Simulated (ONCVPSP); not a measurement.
**Which change was made? (Ra, ONCV)**

- Element: radium (Ra)
- Generator: ONCVPSP 4.0.1
- Type: optimised norm-conserving Vanderbilt (ONCV)
- Functional: PBE
- Relativity: scalar-relativistic
- Frozen core: [Xe] 4f14 5d10
- Valence charge: 10
- Reference configuration: 6s2 6p6 7s2
- Partial waves: 6s+7s: rc 2.85 bohr, ncon 5, nbas 8, qcut 3.9 1/bohr, 3 projectors, debl 1.5 Ha; 6p: rc 3.50 bohr, ncon 5, nbas 8, qcut 3.7 1/bohr, 1 projector; d scattering state at 0.34 Ha: rc 2.85 bohr, ncon 4, nbas 7, qcut 3.9 1/bohr, local
- Local potential: the d channel
- Core correction: polynomial model core, fcfact 0.65

In the d channel the program set the typed energies aside and used 0.050 Ha.

Cutoffs, loose and tight: the cutoffs (Ha) at which the residual kinetic energy of the hardest occupied pseudo-wave falls to 1 and 0.1 mHa per electron. They do not see the model core or the augmentation charge, which bear on the density cutoff. Test errors are all-electron minus pseudo excitation energies from the reference, over the configurations 6s2 6p6 7s1; 6s2 6p6 7s0; 6s2 6p6 7s1.5; 6s2 6p6 7s0 7p1; variants that change the core or the reference have their own tests.

The base gives: outcome: generated, projector energies reset by the program; cutoff, loose: 6.6 Ha; cutoff, tight: 12 Ha; bound ghosts: none; GHOST(+) flags above zero: none; largest test error (meV): +68.

(1) After one change the result is: outcome: generated, projector energies reset by the program; cutoff, loose: 6.6 Ha; cutoff, tight: 12 Ha; bound ghosts: none; GHOST(+) flags above zero: s; largest test error (meV): +12. Which change was it?
A. d: nproj 1; local potential polynomial inside 2.60 bohr (lpopt 5, dvloc0 3 Ha)
B. reference 6s2 6p6 6d1 7s1; wave d scattering state at 0.34 Ha: rc 2.85 bohr, ncon 4, nbas 7, qcut 3.9 1/bohr, local becomes 6d: rc 2.85 bohr, ncon 4, nbas 7, qcut 3.9 1/bohr, local
C. all radii but the core radius scaled by about 0.90 (s 2.56, p 3.14, d 2.56 bohr)
D. p: rc 3.04

Results:

(1) A. The others give: p: rc 3.04 → outcome: generated, projector energies reset by the program; cutoff, loose: 6.6 Ha; cutoff, tight: 12 Ha; bound ghosts: none; GHOST(+) flags above zero: none; largest test error (meV): +48 | reference 6s2 6p6 6d1 7s1; wave d scattering state at 0.34 Ha: rc 2.85 bohr, ncon 4, nbas 7, qcut 3.9 1/bohr, local becomes 6d: rc 2.85 bohr, ncon 4, nbas 7, qcut 3.9 1/bohr, local → outcome: generated; cutoff, loose: 6.6 Ha; cutoff, tight: 12 Ha; bound ghosts: none; GHOST(+) flags above zero: none; largest test error (meV): -1.4 over the solved tests; 1 of 4 tests not solved or not reliable | all radii but the core radius scaled by about 0.90 (s 2.56, p 3.14, d 2.56 bohr) → outcome: generated, projector energies reset by the program; cutoff, loose: 8.0 Ha; cutoff, tight: 23 Ha; bound ghosts: none; GHOST(+) flags above zero: s; largest test error (meV): +47.

Cost: 5 timed runs behind this needed 5.6 to 7.2 s of wall time each (median 6.1 s), on one thread (processor not recorded).
